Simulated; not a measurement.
The numbers below are computed, except where a source is named.
All-electron atom: Fr+ in [Xe] 4f14 5d10 6p6 7p2 (not the ground configuration).

Level of theory: Dirac Kohn-Sham, PBE, spin-unpolarised, spherical densities, finite nucleus; open shells fill j = l - 1/2 first; Fermi nuclear charge, rms radius 5.6951 fm (a radial shooting solver on a logarithmic mesh with Libxc functionals).

Energy parts (eV):
total: -661666.08
kinetic: 787670.55
electron-nucleus: -1686880.70
Hartree: 249301.66
exchange-correlation: -11757.59

Orbitals (lengths in bohr, moments of r in powers of bohr; <r^-3> diverges for s and p1/2):
orbital  occ.  eigenvalue (eV)      <r>  <r^-3>       <r^4>  small-component weight
1s1/2       2        -101120.2  0.01481       -   2.628e-07                1.12e-01
2s1/2       2        -18497.41  0.06149       -  0.00003665                2.61e-02
2p1/2       2        -17816.01  0.05011       -  0.00002126                2.62e-02
2p3/2       4        -14907.24  0.05967   28870  0.00003694                2.26e-02
3s1/2       2        -4576.421   0.1599       -    0.001311                8.87e-03
3p1/2       2        -4264.519   0.1506       -    0.001122                8.83e-03
3p3/2       4        -3604.519   0.1679    6991    0.001681                7.78e-03
3d3/2       4        -3096.026   0.1453    1236    0.001082                7.67e-03
3d5/2       6        -2958.471   0.1505   980.7    0.001217                7.40e-03
4s1/2       2        -1121.410   0.3501       -     0.02756                3.14e-03
4p1/2       2        -982.8881   0.3495       -     0.02851                3.04e-03
4p3/2       4        -815.9201   0.3849    1782     0.04154                2.64e-03
4d3/2       4        -591.2471   0.3850   291.1     0.04553                2.43e-03
4d5/2       6        -560.1732   0.3959   225.2     0.05072                2.33e-03
4f5/2       6        -266.4986   0.3944   52.92     0.06255                1.98e-03
4f7/2       8        -258.8769   0.4001   49.86     0.06608                1.94e-03
5s1/2       2        -239.4896   0.7504       -      0.5609                9.32e-04
5p1/2       2        -188.5317   0.7885       -      0.7046                8.43e-04
5p3/2       4        -152.6818   0.8701   380.0       1.046                7.13e-04
5d3/2       4         -78.7549    1.009   48.10       2.080                5.30e-04
5d5/2       6         -73.7155    1.040   36.66       2.354                5.02e-04
6s1/2       0         -44.1841    1.701       -       14.93                2.11e-04
6p1/2       2         -30.4566    1.917       -       24.96                1.66e-04
6p3/2       4         -24.8530    2.134   58.49       38.51                1.35e-04
6d3/2       0          -9.4007    3.133   4.395       205.2                6.35e-05
6d5/2       0          -8.9450    3.245   3.316       235.4                5.94e-05
7p1/2       2          -6.8352    4.836       -       964.3                2.81e-05
7p3/2       0          -6.0243    5.269   8.735        1344                2.41e-05

The highest occupied level is 7p1/2 at -6.835 eV. The configuration is held as typed, so some empty levels lie below it. Summed over all electrons, <r^2> = 104.9 bohr^2, which gives a Langevin (diamagnetic) susceptibility term of -83.1 x 10^-6 cm^3/mol. The electron density at the nucleus is 4.085e+06 e/bohr^3.

Cost: the calculation behind this took 0.2 s on one thread (processor not recorded).
